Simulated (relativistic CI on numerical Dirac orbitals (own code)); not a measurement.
## Line list: Forbidden lines, Th39+

Computed by Dirac-Coulomb-Breit CI, KLI orbitals optimised for each configuration, model QED, unscaled Slater integrals (own radial code, finite nucleus).

CI space (outside the closed core [Ar] 3d10 4p6 4d10): 4s²4f⁵, 4s²4f⁴5s, 4s²4f⁴5p, 4s²4f³5s², 4s²4f³5s5p, 4s4f⁶, 4s²4f³5p², 4s²4f⁴6s. Levels of other configurations are missing.

```tsv
λ vac (Å)	Lower	Upper	Type	A (s⁻¹)	gf	Branching (%)
634.48	4s²4f⁵ ⁴G°5/2 [1]	4s²4f⁵ ⁶F°5/2 [12]	M1	2.59e+03	9.39e-07	15.9
735.12	4s²4f⁵ ⁶H°7/2 [2]	4s²4f⁵ ⁴G°7/2 [24]	M1	3.93e+03	2.55e-06	18.5
813.79	4s²4f⁵ ⁶H°5/2 [3]	4s²4f⁵ ⁴G°7/2 [24]	M1	7.04e+03	5.59e-06	33.2
859.55	4s²4f⁵ ⁶H°5/2 [3]	4s²4f⁵ ⁴H°7/2 [23]	M1	8.20e+03	7.26e-06	44.7
937.52	4s²4f⁵ ⁶H°7/2 [2]	4s²4f⁵ ⁶H°5/2 [15]	M1	7.44e+03	5.88e-06	23.1
954.49	4s²4f⁵ ⁶H°7/2 [2]	4s²4f⁵ ⁴I°9/2 [14]	M1	2.44e+04	3.33e-05	85.1
959.36	4s²4f⁵ ⁶F°3/2 [4]	4s²4f⁵ ²P°1/2 [21]	M1	2.00e+04	5.52e-06	83.4
990.73	4s²4f⁵ ⁶H°9/2 [6]	4s²4f⁵ ⁴G°7/2 [24]	M1	9.34e+03	1.10e-05	44.1
1069.3	4s²4f⁵ ⁶H°5/2 [3]	4s²4f⁵ ⁶H°5/2 [15]	M1	2.15e+04	2.21e-05	66.8
1072.3	4s²4f⁵ ⁶H°7/2 [2]	4s²4f⁵ ⁶F°5/2 [12]	M1	5.25e+03	5.43e-06	32.2
1080.0	4s²4f⁵ ⁶F°3/2 [4]	4s²4f⁵ ⁴F°3/2 [17]	M1	6.68e+03	4.67e-06	28.9
1109.2	4s²4f⁵ ⁴I°13/2 [10]	4s²4f⁵ ⁴L°15/2 [25]	M1	6.32e+03	1.86e-05	91.3
1195.1	4s²4f⁵ ²L°15/2 [7]	4s²4f⁵ ⁴M°17/2 [22]	M1	1.05e+04	4.03e-05	99.5
1199.1	4s²4f⁵ ⁴G°5/2 [1]	4s²4f⁵ ⁶F°3/2 [4]	M1	6.80e+03	5.87e-06	99.9
1215.5	4s²4f⁵ ⁶F°1/2 [5]	4s²4f⁵ ⁴F°3/2 [17]	M1	1.42e+04	1.25e-05	61.1
1276.0	4s²4f⁵ ⁶H°9/2 [6]	4s²4f⁵ ⁴K°11/2 [18]	M1	8.67e+03	2.54e-05	61.4
1290.3	4s²4f⁵ ⁴G°5/2 [1]	4s²4f⁵ ⁶H°5/2 [3]	M1	1.19e+04	1.78e-05	99.8
1296.8	4s²4f⁵ ⁶H°7/2 [2]	4s²4f⁵ ⁶F°9/2 [11]	M1	1.72e+03	4.34e-06	82.1
1347.4	4s²4f⁵ ⁶F°3/2 [4]	4s²4f⁵ ⁶F°5/2 [12]	M1	7.37e+03	1.20e-05	45.2
1360.5	4s²4f⁵ ⁶F°7/2 [9]	4s²4f⁵ ⁴H°7/2 [23]	M1	5.52e+03	1.22e-05	30.1
1430.1	4s²4f⁵ ⁶F°9/2 [11]	4s²4f⁵ ⁴I°9/2 [26]	M1	4.52e+03	1.39e-05	39.8
1435.3	4s²4f⁵ ⁶H°9/2 [6]	4s²4f⁵ ⁴I°9/2 [14]	M1	3.89e+03	1.20e-05	13.6
1498.2	4s²4f⁵ ²L°15/2 [7]	4s²4f⁵ ⁴M°15/2 [16]	M1	1.01e+04	5.42e-05	88.6
1526.8	4s²4f⁵ ⁶H°11/2 [8]	4s²4f⁵ ⁶H°13/2 [19]	M1	4.18e+03	2.04e-05	39.3
1554.0	4s²4f⁵ ⁴G°5/2 [1]	4s²4f⁵ ⁶H°7/2 [2]	M1	1.27e+04	3.69e-05	100.0
1579.2	4s²4f⁵ ⁶H°11/2 [8]	4s²4f⁵ ⁴K°11/2 [18]	M1	5.41e+03	2.43e-05	38.3
1592.3	4s²4f⁵ ⁶H°9/2 [6]	4s²4f⁵ ⁴G°11/2 [13]	M1	1.93e+03	8.81e-06	81.0
1689.4	4s²4f⁵ ⁴I°13/2 [10]	4s²4f⁵ ⁶H°13/2 [19]	M1	6.42e+03	3.84e-05	60.3
2334.4	4s²4f⁵ ⁶H°5/2 [3]	4s²4f⁵ ⁶F°7/2 [9]	M1	2.73e+03	1.79e-05	56.7
2849.3	4s²4f⁵ ⁶H°7/2 [2]	4s²4f⁵ ⁶H°9/2 [6]	M1	2.24e+03	2.73e-05	100.0
```

Terms are leading LS components. Brackets give the number of a level in order of energy, since labels repeat. The list gives strong lines, with weight on those to low levels, among the lowest 200 of 2907 levels, so that lines to higher ones, which can be the strongest, are missing. Levels whose partners in the same complex of configurations lie outside the list can be far off, and so can their lines. Rates are taken at the computed energies, electric ones in the length gauge.

At this charge energies of transitions that change n are usually good to better than 1 %, and those within a shell (Δn = 0) to a few per cent. Terms inside the open d or f shell come out 10 to 20 % too wide with unscaled integrals.

LS names give the leading component of a level, which can be under half, so a name can repeat, a term be missing and a line seem to break the LS rules.

Time and hardware: the run behind this took 1 s (wall time) on one thread (processor not recorded).
